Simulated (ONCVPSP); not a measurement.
Cutoff test, mendelevium (Md), ONCV

```json
{
  "Element": "Md",
  "Generator": "ONCVPSP 4.0.1",
  "Type": "optimised norm-conserving Vanderbilt (ONCV)",
  "Functional": "PBE",
  "Relativity": "scalar-relativistic",
  "Frozen core": "[Xe] 4f14 5d10",
  "Valence charge": "23",
  "Reference configuration": "5f13 6s2 6p6 7s2",
  "Partial waves": "6s+7s: rc 2.05 bohr, ncon 3, nbas 6, qcut 7.6 1/bohr, 2 projectors; 6p: rc 1.60 bohr, ncon 3, nbas 6, qcut 5.8 1/bohr, 2 projectors, debl 1.2 Ha; d scattering state at 0.14 Ha: rc 2.10 bohr, ncon 3, nbas 6, qcut 4.9 1/bohr, 2 projectors, debl 1.9 Ha; 5f: rc 1.50 bohr, ncon 4, nbas 8, qcut 13.4 1/bohr, 2 projectors, debl 1.8 Ha",
  "Local potential": "polynomial inside 1.20 bohr (lpopt 3, dvloc0 2 Ha)",
  "Core correction": "Teter function fitted to the true core (icmod 2), fcfact 0.65"
}
```

In the d channel the program set the typed energies aside and used 0.050, 1.950 Ha.

Q: For each optimised wave give the share of its norm inside rc, the residual kinetic energy above qcut (Ha) and the cutoffs (Ha) for errors of 10, 1, 0.1 and 0.01 mHa per electron.

A:

| wave | norm inside rc | residual KE | 10 mHa | 1 mHa | 0.1 mHa | 0.01 mHa |
| --- | --- | --- | --- | --- | --- | --- |
| 6s | 0.967 | 1.5e-07 | 11.8 | 15.4 | 18.4 | 20.5 |
| 7s | 0.063 | 3.8e-09 | 9.0 | 14.2 | 18.2 | 21.3 |
| 6p | 0.562 | 7.6e-04 | 11.6 | 16.6 | 43.6 | 88.5 |
| p projector 2 | 0.082 | 2.8e-04 | 7.6 | 14.5 | 22.4 | 56.7 |
| d projector 1 | 0.325 | 9.4e-06 | 4.8 | 6.6 | 8.2 | 10.8 |
| d projector 2 | 0.124 | 8.9e-05 | 5.9 | 7.7 | 10.1 | 31.6 |
| 5f | 0.828 | 1.7e-07 | 53.3 | 62.8 | 70.6 | 76.9 |
| f projector 2 | 0.118 | 3.1e-08 | 50.3 | 61.2 | 70.1 | 77.3 |

The occupied waves need 63 Ha and 71 Ha for 1 and 0.1 mHa. Note: no bound ghost flagged; GHOST(+) flagged for s at 81.9 eV, p at 191.9 eV.

The ONCVPSP run behind this took 8.6 s (wall time) on one thread (processor not recorded).
